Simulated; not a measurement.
Cf2+, 96 electrons, occupied as [Rn] 5f10. All-electron calculation, scalar-relativistic Kohn-Sham, PBE, spin-unpolarised, spherical densities, point nucleus. Program: a radial shooting solver on a logarithmic mesh with Libxc functionals.

Radial electron density D(r) = 4 pi r^2 rho(r):

r (bohr),D(r) (e/bohr)
0.0005115,13.67
0.0005908,16.45
0.0006878,19.94
0.0007943,23.86
0.0009173,28.46
0.001068,34.12
0.001233,40.35
0.001424,47.45
0.001658,55.95
0.001915,64.94
0.002211,74.76
0.002575,85.88
0.002973,96.86
0.003434,107.9
0.003998,119.1
0.004617,128.7
0.005332,136.6
0.006207,142.3
0.007168,144.8
0.008279,144.1
0.009638,140.4
0.01113,134.9
0.01285,129.4
0.01496,125.9
0.01728,127.2
0.01996,134.7
0.02324,149.3
0.02683,167.2
0.03099,184.3
0.03608,195.3
0.04167,194.8
0.04812,183.7
0.05602,167.0
0.06469,156.4
0.07471,158.5
0.08698,173.6
0.1005,188.5
0.116,189.4
0.1351,169.1
0.156,140.7
0.1801,122.7
0.2097,125.7
0.2422,138.5
0.2797,140.1
0.3256,118.6
0.376,86.47
0.4343,61.00
0.5056,50.01
0.5839,48.53
0.6743,46.00
0.785,38.58
0.9066,29.88
1.047,22.72
1.219,17.39
1.408,13.41
1.626,9.691
1.893,6.124
2.186,3.462
2.524,1.694
2.939,0.6766
3.394,0.2421
3.919,0.07367
4.563,0.01751
5.269,0.003772

D(r) has 4 maxima, at r = 0.00746, 0.0385, 0.109, 0.264 bohr, and minima at 0.0156, 0.0679, 0.191 bohr, inside which lie 1.82, 10.72, 30.30 electrons.

Cost: the calculation behind this took 0.22 s on one thread (processor not recorded).
